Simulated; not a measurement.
Values are calculated unless marked as measured or tabulated.
Neutral hassium inside a hard spherical wall (all orbitals vanish at R), configuration held at [Rn] 5f14 6d6 7s2 and not refilled when levels cross. Level of theory: scalar-relativistic Kohn-Sham, LDA (Slater exchange, VWN5 correlation), spin-polarised, spherical densities, finite nucleus; open shells are filled with parallel spins first (spin-orbit coupling, left out, can overturn this in heavy ions); Fermi nuclear charge, rms radius 5.97 fm (estimated from 0.836 A^(1/3) + 0.57 fm) (a radial shooting solver on a logarithmic mesh with Libxc functionals). Eigenvalues in eV for spin up, with the zero of energy where the potential of the charges vanishes at infinity; a dash marks a level that is unbound or too diffuse for the functional's potential to be trusted. A positive occupied level is held by the wall or, in an anion where self-interaction has pushed it up, behind a barrier. The pressure on the wall is -dE/dV.

R (bohr),E (hartree),kinetic (hartree),e(6p),e(5f),e(7s),e(6d),"e(7p, empty)","e(7d, empty)",pressure (GPa)
free,-42505.2083,54565.060,-48.001,-43.102,-8.497,-6.114,-1.402,-,0
20,-42505.2083,54565.060,-48.001,-43.102,-8.497,-6.114,-1.402,0.926,< 0.0001
10,-42505.2081,54565.061,-47.990,-43.090,-8.489,-6.104,-1.304,2.932,0.00379
8,-42505.2064,54565.080,-47.891,-42.990,-8.412,-6.017,-0.968,4.809,0.0953
6,-42505.1776,54565.310,-47.057,-42.120,-7.707,-5.279,0.791,10.254,2.80
5,-42505.0808,54565.924,-45.397,-40.347,-6.109,-3.777,3.955,17.446,17.2
4,-42504.6483,54568.162,-41.117,-35.615,-0.960,0.420,13.032,34.266,125
3.5,-42503.9797,54571.252,-36.920,-30.816,5.480,5.036,23.679,51.435,380
3,-42502.3428,54578.438,-29.855,-22.607,18.930,13.713,44.681,82.010,1320
2,-42482.5379,54658.940,17.637,26.016,135.19,78.699,200.86,276.74,32400

Time and hardware: 10 timed runs behind this took 0.43 to 0.51 s of wall time each (median 0.45 s), on one thread (processor not recorded).
